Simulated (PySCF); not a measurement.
Isomers of H8OSi3. Isolated molecules, 0 K electronic values unless said otherwise. One relaxed conformer stands for each flexible species; it need not be the lowest. Strings in code marks are SMILES.

The HOMO–LUMO gap from two functionals at the same geometries (PBE0-D3(BJ)/def2-TZVP), both in PySCF: PBE-D3(BJ)/def2-TZVP and M06-2X/def2-TZVP. 

```json
[
 {"species": "`[SiH]([SiH3])(O)[SiH3]` (H–O–Si–Si torsion 57°)", "M06-2X/def2-TZVP (eV)": "8.62"},
 {"species": "`[SiH3][SiH2]O[SiH3]` (Si–O–Si–Si torsion 9°)", "M06-2X/def2-TZVP (eV)": "9.26"},
 {"species": "`[SiH2](O)[SiH2][SiH3]` (H–O–Si–Si torsion 178°, O–Si–Si–Si torsion 51°)", "M06-2X/def2-TZVP (eV)": "9.02"}
]
```

Q: What does PBE-D3(BJ)/def2-TZVP give for each?

A: 
- `[SiH]([SiH3])(O)[SiH3]` (H–O–Si–Si torsion 57°): 4.88
- `[SiH3][SiH2]O[SiH3]` (Si–O–Si–Si torsion 9°): 5.34
- `[SiH2](O)[SiH2][SiH3]` (H–O–Si–Si torsion 178°, O–Si–Si–Si torsion 51°): 5.37
Over these rows, drawn at random from the members with no instability flagged (it was tested for open shells, ions and some series alone), PBE minus M06-2X: mean -3.77 eV, from -3.91 eV to -3.65 eV.
